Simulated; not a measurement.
Consider the redistribution: `BB(C)C` + `COB[SiH3]` → `CB(C)C` + `BOB[SiH3]`.

Isolated molecules relaxed with PBE0-D4/def2-TZVP; ΔE leaves out vibrations. CBS: MP2 limit from def2 TZ/QZ plus the TZ coupled-cluster correction, frozen cores. Functionals use def2-TZVPP. B3LYP here is the variant with VWN-RPA as its local correlation; programs differ in this. Each species was taken in one conformer, which may not be the lowest.

| level | ΔE (kcal/mol) | difference from CCSD(T)/CBS |
| --- | --- | --- |
| LDA (SPW92) | -48.6 | 3.4 |
| revPBE-D4 | -46.8 | 5.2 |
| BLYP-D4 | -48.2 | 3.8 |
| r2SCAN-D4 | -50.1 | 1.9 |
| PBE0-D4 | -49.4 | 2.6 |
| r2SCANh-D4 | -50.8 | 1.2 |
| r2SCAN0-D4 | -51.7 | 0.3 |
| BLYP | -47.9 | 4.1 |
| B3LYP | -49.9 | 2.1 |
| r2SCANh | -50.7 | 1.3 |
| LC-ωPBE | -50.1 | 1.9 |
| MP2/def2-SVP | -55.2 | -3.2 |
| SCS-MP2/def2-TZVPP | -52.9 | -0.9 |
| HF/def2-QZVPP | -53.7 | -1.7 |
| HF/CBS(def2) | -53.7 | -1.7 |
| MP2/CBS(def2) | -54.5 | -2.5 |
| CCSD(T)/CBS | -52.0 | 0 |

Largest T1 diagnostic among the species: 0.014.

Leaving LDA and LC-ωPBE aside and taking each functional with its dispersion term where it has one, the values, not all of them listed here, spread over 5.6 kcal/mol, from BHLYP-D4 to revPBE-D4. LDA lies −1.6 kcal/mol from PBE without D4. From PBE to PBE0 (25 % exact exchange), in def2-TZVPP and without D4, ΔE moves by −2.3 kcal/mol.

CCSD(T)/CBS has its own doubt, a few kJ/mol and more with outer-core shells, so smaller differences from it don't rank the levels.

Wall times of runs on species here (10 to 13 atoms): revPBE-D4/def2-TZVPP single point (4 runs), 1 to 2.2 s each; PBE-D4/def2-TZVPP single point (4 runs), 1.2 to 2.9 s each; r2SCAN-D4/def2-TZVPP single point (4 runs), 1.9 to 6 s each; CCSD(T)/def2-TZVPP single point (4 runs), 26 s to 5.7 min each. They ran on 2 to 4 threads of various Arm Neoverse and Intel Xeon processors. The hosts were shared, and the program was a development build.
